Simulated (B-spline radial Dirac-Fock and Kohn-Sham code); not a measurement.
# Subshell cross sections of Pu³⁺, photon energy 241 eV

System: Pu³⁺ in the configuration [Rn] 5f5.

Method: the independent-particle Dirac-Slater model, thresholds from Dirac-Fock. Computed with a radial atomic solver. The asymmetry parameter β is from the dipole term alone. Kinetic energies are from the vacuum level. Open shells are spread statistically over j, without multiplet splitting.

The last column is dσ/dΩ = σ/(4π) · [1 + β P₂(cos θ)] at θ = 0° from the polarisation vector of linearly polarised light.

```
subshell  electrons  binding (eV)  kinetic (eV)  σ (kb)      β  dσ/dΩ (kb/sr)
   5d3/2          4         150.0         91.00     163   1.27           29.6
   5d5/2          6         140.6         100.4     198   0.56           24.6
   5f5/2       2.14         33.10         207.9    16.4  -0.97         0.0353
   5f7/2       2.86         32.04         209.0    25.9  -0.99            ≈ 0
      6s          2         83.97         157.0    27.3   0.66           3.62
   6p1/2          2         60.90         180.1    28.4   0.31           2.95
   6p3/2          4         49.77         191.2    67.1  -0.17           4.45
```

Branching ratios of the spin-orbit partners (statistical value in brackets): 5d 1.21 (1.50), 5f 1.58 (1.33), 6p 2.37 (2.00).

Run: 8.3 s of CPU time on 1 thread of Neoverse-V1 (shared host), peak memory 0.49 GiB.
